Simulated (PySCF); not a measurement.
Molecule: SMILES C[CH2][AlH][O]C, C3H9AlO.

Atoms are numbered as in `[CH3:1][CH2:2][AlH:3][O:4][CH3:5]` (H(Xn): hydrogen on atom n).

Spin–spin couplings on one PBE0-D3(BJ)/def2-SVP geometry, PySCF 2.14.0 with density-fitted response routines, gas phase, non-relativistic, equivalent pairs averaged (without the spin–dipole term); isotopes ²⁷Al, ¹H, ¹³C, ¹⁷O; basis pcJ-1.

How do the couplings (Hz) change with the functional? Times are CPU seconds on 1 thread of an Arm Neoverse V1, shared host.

Results:


```tsv
functional	functions	¹J(Al3,H(Al3))	¹J(C2,Al3)	¹J(C5,H(C5))	¹J(C1,H(C1))	¹J(C2,H(C2))	¹J(C1,C2)	¹J(O4,C5)	core-s
HF	229	331.9	191.1	176.6	159.9	146.8	62.6	-4.4	26
LDA	229	269.5	91.9	109.1	100.4	96.3	20.6	20.6	20
PBE	229	285.6	108.5	131.7	120.7	113.1	29.2	19.8	27
KT2	229	331.8	99.8	139.2	126.7	119.2	20.8	23.6	28
PBE0	229	291.6	121.8	136.6	124.7	116.3	33.8	14.8	35
B97-2	229	299.2	132.7	131.3	119.3	111.0	33.8	13.2	40
BHandHLYP	229	322.4	144.3	156.3	142.2	132.5	43.8	8.3	43
CAM-B3LYP	229	310.3	128.0	142.3	129.6	121.2	35.6	12.8	58
```
